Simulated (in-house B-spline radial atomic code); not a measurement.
Removal energies of one electron outside the [Ar] 3d10 4s2 4p6 core along the 37-electron series, with the parts due to correlation (partial-wave tail included) and to Breit and QED terms, both contained in the total; recoil is left out. Computed with a B-spline radial code for spherical atoms: frozen-core Dirac-Hartree-Fock with a screened correlation potential.

For ions that NIST doesn't list, the configuration is carried over from the isoelectronic series.

```
  ion    Z  removal energy of 4d3/2 (eV)  correlation part of 4d3/2 (eV)  Breit and QED part of 4d3/2 (eV)  removal energy of 4d5/2 (eV)  correlation part of 4d5/2 (eV)  Breit and QED part of 4d5/2 (eV)
Db68+  105                       4899.21                          3.3739                           -4.8991                       4780.14                          3.1241                            -3.304
Sg69+  106                       5035.47                           3.385                           -5.1042                       4910.62                          3.1275                           -3.4463
Bh70+  107                       5173.71                          3.3963                           -5.3148                       5042.85                          3.1308                           -3.5923
Hs71+  108                       5313.91                          3.4074                           -5.5316                       5176.85                          3.1337                           -3.7424
Mt72+  109                       5456.11                          3.4185                           -5.7542                       5312.61                          3.1363                           -3.8967
Ds73+  110                       5600.29                          3.4297                            -5.983                       5450.13                          3.1387                           -4.0553
Rg74+  111                       5746.47                          3.4408                           -6.2177                        5589.4                          3.1408                           -4.2178
Cn75+  112                       5894.64                           3.452                           -6.4589                       5730.44                          3.1427                           -4.3849
Fl77+  114                       6197.04                          3.4748                           -6.9608                        6017.8                          3.1458                           -4.7325
Mc78+  115                       6351.26                          3.4864                           -7.2216                       6164.13                           3.147                           -4.9129
Lv79+  116                       6507.51                          3.4981                           -7.4893                       6312.22                           3.148                           -5.0981
Ts80+  117                        6665.8                          3.5101                           -7.7636                       6462.07                          3.1488                           -5.2883
Og81+  118                       6826.13                          3.5224                           -8.0454                       6613.69                          3.1494                           -5.4829
```

Run times: 13 timed runs behind this took 56 s to 2.5 min of wall time each (median 94 s), on one thread (processor not recorded).
